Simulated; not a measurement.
Start from `BN([SiH2]Cl)c1ccccc1` and change one atom or group to get `FC(F)(F)Cc1ccccc1`.

PBE0-D4/def2-TZVP geometries, multiplicity 1. Each molecule was computed in one conformer, which needn't be the lowest.

| property | `BN([SiH2]Cl)c1ccccc1` |
| --- | --- |
| HOMO–LUMO gap (B3LYP/def2-TZVPP) / eV | 6.04 |
| size of the dipole moment (ωB97M-V/def2-TZVPP) / D | 1.42 |
| HOMO energy (PBE/def2-TZVPP) / eV | -6.29 |
| HOMO–LUMO gap (PBE/def2-TZVPP) / eV | 4.57 |
| LUMO energy (PBE0/def2-TZVPP) / eV | -0.79 |
| HOMO energy (PBE0/def2-TZVPP) / eV | -7.24 |

(1) Give the same properties after the change, and the shifts. (Best estimate.)

Results:

(1) The program gave:
```csv
property,`FC(F)(F)Cc1ccccc1`,shift
HOMO–LUMO gap (B3LYP/def2-TZVPP) / eV,6.50,0.46
size of the dipole moment (ωB97M-V/def2-TZVPP) / D,2.27,0.85
HOMO energy (PBE/def2-TZVPP) / eV,-6.43,-0.14
HOMO–LUMO gap (PBE/def2-TZVPP) / eV,5.01,0.44
LUMO energy (PBE0/def2-TZVPP) / eV,-0.53,0.26
HOMO energy (PBE0/def2-TZVPP) / eV,-7.43,-0.19
```

With PBE0 the HOMO falls by 0.19 eV and the LUMO rises by 0.26 eV, so the gap widens by about 0.45 eV. PBE moves the HOMO by -0.14 eV and ωB97M-V by -0.21 eV. Dipoles are sizes alone; their direction can turn.

B3LYP here is the variant with VWN-RPA as its local correlation; programs differ in this.

Positive LUMOs are unbound, so they and the gaps depend on the basis.

Wall times of runs on species here (18 to 19 atoms): PBE0-D4/def2-TZVPP single point (2 runs), 4.6 to 7 s each; B97M-V/def2-TZVPP single point (2 runs), 5 to 7.5 s each; wB97M-V/def2-TZVPP single point (2 runs), 7.5 to 14 s each; PBE0-D4/def2-TZVP relaxation (2 runs), 29 to 31 s each. They ran on one NVIDIA H100 GPU, with 4 threads of AMD EPYC 7R13. The hosts and some GPUs were shared, so the times are rough. The program was a development build.
